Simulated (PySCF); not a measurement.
## Spin-rotation constants: SMILES o1c(F)ccc1Br, C4H2BrFO

Geometry:
| atom | x (Å) | y (Å) | z (Å) |
| --- | --- | --- | --- |
| F1 | -2.162 | -1.360 | 0.086 |
| C2 | -1.049 | -0.649 | 0.040 |
| C3 | -0.850 | 0.693 | 0.035 |
| C4 | 0.561 | 0.853 | -0.025 |
| C5 | 1.073 | -0.406 | -0.049 |
| Br6 | 2.827 | -1.019 | -0.126 |
| O7 | 0.097 | -1.339 | -0.010 |
| H8 | -1.593 | 1.461 | 0.069 |
| H9 | 1.110 | 1.771 | -0.046 |

Method used: GIAO KT3/pcSseg-1 magnetisability, rotational g tensor and spin-rotation constants, non-relativistic, gas phase in PySCF 2.14.0. Geometry: GFN2-xTB.

The calculation is non-relativistic, which matters for the atoms heavier than Zn.

Question: Give the nuclear spin-rotation constants along the inertial axes (H = +C I·J) beside the isotropic shieldings.

Answer: Rotational constants 6.0753, 0.8861, 0.7733 GHz. A star marks the isotopologue with that one atom substituted, in its own axes.
```tsv
atom	isotope	Caa (kHz)	Cbb (kHz)	Ccc (kHz)	mean (kHz)	σ (ppm)
F1	19F	7.575	1.264	0.620	3.153	270.1
Br6	79Br	2.741	2.177	1.665	2.194	2022.6
H8	1H	0.018	-0.015	-0.090	-0.029	26.2
H9	1H	-0.397	0.058	-0.089	-0.143	25.4
C2	13C*	2.732	0.297	0.216	1.082	27.0
C3	13C*	1.883	0.259	0.099	0.747	101.1
C4	13C*	2.043	0.323	0.120	0.828	73.7
C5	13C*	2.505	0.213	0.195	0.971	63.5
O7	17O*	-2.236	-0.298	-0.128	-0.887	43.2
```
For the geometry as given, no vibrational averaging.

Question: How do the rotational constants and the g tensor change when H8, H9 are replaced by deuterium?

Answer: Constants 5.4344, 0.8733, 0.7524 GHz; g -0.0527, -0.0120, 0.0007, against -0.0585, -0.0123, 0.0008 before.

The PySCF run behind this (9 atoms in its input) took 23 s of wall time on one thread of Arm Neoverse V2, with a peak memory of 0.56 GiB. The host was shared with other jobs.
